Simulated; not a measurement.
Species: C$_{4}$H$_{6}$GeO (charge 0, singlet). 
Coordinates optimised at B3LYP-D3(BJ)/def2-TZVP:
SMILES: [c]1([GeH3])occc1
```xyz
12

Ge     1.5568     0.0327    -0.0397
C     -0.3808     0.0988     0.0096
C     -1.2718     1.1291     0.0309
C     -2.5806     0.5537     0.0650
C     -2.3988    -0.7894     0.0623
O     -1.0738    -1.0888     0.0289
H      2.0992    -0.6972     1.1999
H      2.0500     1.4868    -0.0543
H      2.0354    -0.7007    -1.3034
H     -1.0243     2.1775     0.0231
H     -3.5238     1.0724     0.0884
H     -3.0731    -1.6274     0.0806
```
Charge 0, spin multiplicity 1.

Basis-set convergence of Hartree-Fock and MP2 correlation energies (hartree) with the program. Correlated levels leave the core frozen unless marked. No spin-orbit coupling. The frozen core is the preceding noble-gas configuration, with the filled d and f shells of earlier blocks. No relativistic terms.

The Hartree-Fock reference is unstable (checked in the largest basis), which strains HF and MP2. 

```json
[
 {"basis": "aug-cc-pVDZ", "functions": "205", "E(HF)": "-2305.14698", "E(corr, MP2)": "-0.84019"},
 {"basis": "aug-cc-pVTZ", "functions": "427", "E(HF)": "___", "E(corr, MP2)": "___"}
]
```

Task: Some entries are withheld; supply them.

Result: 
- aug-cc-pVTZ, E(HF): -2305.27422
- aug-cc-pVTZ, E(corr, MP2): -1.00517
